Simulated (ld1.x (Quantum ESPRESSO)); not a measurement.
**U (Z = 92): variants of one TM potential**

Base potential:

```
Element                 : U
Generator               : ld1.x (Quantum ESPRESSO) 7.5
Type                    : norm-conserving Troullier–Martins (Kleinman–Bylander form)
Functional              : PBE
Relativity              : fully relativistic
Frozen core             : [Xe] 4f14 5d10 6s2
Valence charge          : 12
Reference configuration : 5f3 6p6 6d1 7s2 7p0
Partial waves           : 6p (bound): rc 1.65 bohr; 6d (bound): rc 2.80 bohr; 5f (bound): rc 1.85 bohr; 7s (bound): rc 3.80 bohr
Local potential         : the s channel
Core correction         : a·sin(br)/r model core, default radius (core density twice the valence density)
```

Open shells are filled in proportion to 2j + 1 (rel_dist='average').

Cutoffs, loose and tight: the cutoffs (Ry, on a coarse ladder) from which the occupation-weighted sum of valence levels, in a spherical-Bessel basis at the reference potential, stays within 10 and 1 mRy of its value at 400 Ry. They do not see the model core or the augmentation charge, which bear on the density cutoff. Test errors are all-electron minus pseudo excitation energies from the reference, over the configurations 5f3 6p6 6d1 7s1 7p0; 5f3 6p6 6d1 7s0 7p0; 5f3 6p6 6d0 7s0 7p0; 5f3 6p6 6d0 7s2 7p1; 5f2 6p6 6d2 7s1 7p0; 5f4 6p6 6d0 7s1 7p0; 5f4 6p6 6d1 7s0 7p0. A dash means not determined; rows that change the core or the reference have their own tests. The largest error is taken over the tests solved by every variant that gives reliable tests at all: 5f2 6p6 6d2 7s1 7p0; 5f3 6p6 6d0 7s0 7p0; 5f3 6p6 6d0 7s2 7p1; 5f3 6p6 6d1 7s1 7p0; 5f4 6p6 6d0 7s1 7p0; 5f4 6p6 6d1 7s0 7p0.

The default core radius of the base comes out at 1.21 bohr.

```csv
change,outcome,"cutoff, loose","cutoff, tight",bound ghosts,largest test error (meV)
base,generated,80 Ry,100 Ry,none,-455
core correction none,generated,80 Ry,100 Ry,none,-387
core correction a·sin(br)/r model core inside 0.64 bohr,generated,80 Ry,100 Ry,none,-459
core correction a·sin(br)/r model core inside 0.86 bohr,generated,80 Ry,100 Ry,none,-459
core correction a·sin(br)/r model core inside 1.06 bohr,failed: run_pseudo: Errors in PS-KS equation,–,–,–,–
core correction a·sin(br)/r model core inside 1.22 bohr,generated,80 Ry,100 Ry,none,-455
core correction a·sin(br)/r model core inside 1.38 bohr,failed: run_pseudo: Errors in PS-KS equation,–,–,–,–
core correction a·sin(br)/r model core inside 1.64 bohr,generated,80 Ry,100 Ry,none,-430
core correction a·sin(br)/r model core inside 1.78 bohr,generated,80 Ry,100 Ry,none,-421
core correction a·sin(br)/r model core inside 2.02 bohr,generated,80 Ry,100 Ry,none,-409
```

Run times: 10 timed runs behind this (2 unconverged or failed) lasted 0.78 to 4.4 s of wall time each (median 3 s), on one thread (processor not recorded).
